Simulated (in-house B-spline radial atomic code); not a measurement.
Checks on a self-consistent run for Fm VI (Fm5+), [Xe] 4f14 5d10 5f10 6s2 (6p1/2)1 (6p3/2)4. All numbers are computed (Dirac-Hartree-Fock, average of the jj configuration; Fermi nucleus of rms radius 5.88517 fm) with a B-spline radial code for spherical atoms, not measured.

```csv
orbital,q,ε (Eh),<1/r>,<r²>,small-component weight
1s1/2,2,-5258.76010,143.397,0.000205095,0.15514
2s1/2,2,-1024.24097,37.0063,0.00297529,0.037227
2p1/2,2,-989.88286,37.0017,0.00201043,0.037448
2p3/2,4,-774.83458,25.1067,0.00316339,0.030475
3s1/2,2,-270.46988,13.3216,0.0193117,0.012943
3p1/2,2,-254.72941,13.2314,0.0172084,0.012914
3p3/2,4,-203.66199,10.0835,0.0232012,0.010876
3d3/2,4,-179.37514,9.96576,0.0172697,0.010731
3d5/2,6,-169.63013,9.38956,0.0188395,0.010247
4s1/2,2,-75.70635,5.70136,0.0880206,0.0048256
4p1/2,2,-68.36496,5.59229,0.0869417,0.0047271
4p3/2,4,-54.34854,4.54541,0.11176,0.0039938
4d3/2,4,-42.81525,4.36509,0.108942,0.0037614
4d5/2,6,-40.31340,4.1622,0.116571,0.0035812
4f5/2,6,-25.11662,3.91142,0.105653,0.0032143
4f7/2,8,-24.43090,3.83553,0.109176,0.0031396
5s1/2,2,-19.87141,2.55717,0.364348,0.0016279
5p1/2,2,-16.75372,2.44262,0.389969,0.0015232
5p3/2,4,-13.16418,2.05776,0.496872,0.0012602
5d3/2,4,-8.51328,1.84115,0.599128,0.0010456
5d5/2,6,-7.97065,1.75815,0.645881,0.0009781
5f5/2,4.2857,-2.84431,1.32458,1.13733,0.00059013
5f7/2,5.7143,-2.77348,1.28932,1.19678,0.000563
6s1/2,2,-4.83160,1.09801,1.68627,0.00042297
6p1/2,1,-3.83556,1.0092,1.97103,0.00036842
6p3/2,4,-3.09709,0.842843,2.62151,0.00027291
```

Electron-electron repulsion V_ee = 12085.5620 hartree.

What total energy follows from the eigenvalues?

The eigenvalues count the repulsion twice, so E = Σqε - V_ee = -22771.969 - 12085.562 = -34857.531 hartree; the run printed -34857.531.

Does the Dirac virial theorem hold?

For a point nucleus E = -2c²Σq·w, with w the small-component weight. Here Σq·w = 0.92662 and c = 137.0360, so the ratio E/(-2c²Σq·w) is 1.001608; the finite nucleus accounts for the departure from 1.

What diamagnetic shielding (Lamb formula) and susceptibility (Langevin formula) do the radii give?

σ = (α²/3)Σq<1/r> = 917.998/(3·137.036²) = 16295 ppm, and χ = -0.79199×10⁻⁶·Σq<r²> = -32.57×10⁻⁶ cm³/mol with Σq<r²> = 41.121 bohr². Both are non-relativistic formulas without the paramagnetism of open shells; for so heavy an element the full relativistic shielding is larger by tens of per cent and can be twice as large.

Timing: the run behind this took 2.7 s of wall time on one thread (processor not recorded).
